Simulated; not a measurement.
Lr2+, 101 electrons, occupied as [Rn] 5f14 7s1 (the NIST ground configuration). Calculated with a radial shooting solver on a logarithmic mesh with Libxc functionals: scalar-relativistic Kohn-Sham, PBEsol, spin-polarised, spherical densities, finite nucleus; open shells are filled with parallel spins first (spin-orbit coupling, left out, can overturn this in heavy ions); Fermi nuclear charge, rms radius 5.95 fm (estimated from 0.836 A^(1/3) + 0.57 fm); hard spherical wall at 10 bohr.

Radial electron density D(r) = 4 pi r^2 rho(r):

| r (bohr) | D(r) (e/bohr) | spin D(r) |
|---|---|---|
| 0.00146 | 61.63 | 0.00188 |
| 0.001713 | 72.24 | 0.00216 |
| 0.001994 | 83.26 | 0.00243 |
| 0.00234 | 95.63 | 0.00269 |
| 0.002725 | 107.8 | 0.00292 |
| 0.003197 | 120.5 | 0.00309 |
| 0.003722 | 131.8 | 0.00315 |
| 0.004368 | 142.2 | 0.00308 |
| 0.005126 | 150.1 | 0.00284 |
| 0.005968 | 154.4 | 0.00242 |
| 0.007003 | 155.2 | 0.00179 |
| 0.008153 | 152.4 | 0.00107 |
| 0.009567 | 146.5 | 0.000289 |
| 0.01114 | 139.8 | -0.000298 |
| 0.01307 | 134.6 | -0.000521 |
| 0.01534 | 134.3 | -0.000109 |
| 0.01786 | 141.1 | 0.000972 |
| 0.02095 | 156.3 | 0.00269 |
| 0.02439 | 176.1 | 0.00443 |
| 0.02863 | 196.5 | 0.00557 |
| 0.03333 | 208.4 | 0.00529 |
| 0.03911 | 207.3 | 0.00338 |
| 0.04589 | 193.0 | 0.000820 |
| 0.05343 | 175.4 | -0.000286 |
| 0.0627 | 166.1 | 0.00172 |
| 0.07299 | 173.7 | 0.00607 |
| 0.08566 | 193.5 | 0.00931 |
| 0.09972 | 206.1 | 0.00687 |
| 0.117 | 196.1 | -0.000962 |
| 0.1373 | 165.6 | -0.00604 |
| 0.1599 | 139.8 | -0.00111 |
| 0.1876 | 136.7 | 0.00938 |
| 0.2184 | 150.5 | 0.0105 |
| 0.2563 | 154.5 | -0.000278 |
| 0.2984 | 132.0 | -0.00256 |
| 0.3501 | 93.02 | 0.0186 |
| 0.4109 | 64.80 | 0.0385 |
| 0.4783 | 57.11 | 0.0207 |
| 0.5613 | 57.73 | -0.0207 |
| 0.6535 | 54.16 | -0.0225 |
| 0.7669 | 44.17 | 0.0342 |
| 0.8928 | 33.60 | 0.0830 |
| 1.048 | 24.70 | 0.0628 |
| 1.229 | 17.88 | -0.00381 |
| 1.431 | 12.41 | -0.0167 |
| 1.68 | 7.605 | 0.0905 |
| 1.955 | 4.283 | 0.274 |
| 2.295 | 2.163 | 0.444 |
| 2.671 | 1.128 | 0.494 |
| 3.135 | 0.5938 | 0.416 |
| 3.679 | 0.3042 | 0.266 |
| 4.283 | 0.1404 | 0.134 |
| 5.026 | 0.04929 | 0.0485 |
| 5.851 | 0.01364 | 0.0136 |
| 6.866 | 0.002410 | 0.00241 |
| 7.993 | 0.0002961 | 0.000296 |

D(r) has 5 maxima, at r = 0.00667, 0.0358, 0.102, 0.244, 0.557 bohr, and minima at 0.0143, 0.0632, 0.176, 0.490 bohr, inside which lie 1.80, 10.68, 30.28, 63.38 electrons.

The run behind this took 0.36 s (wall time) on one thread (processor not recorded).
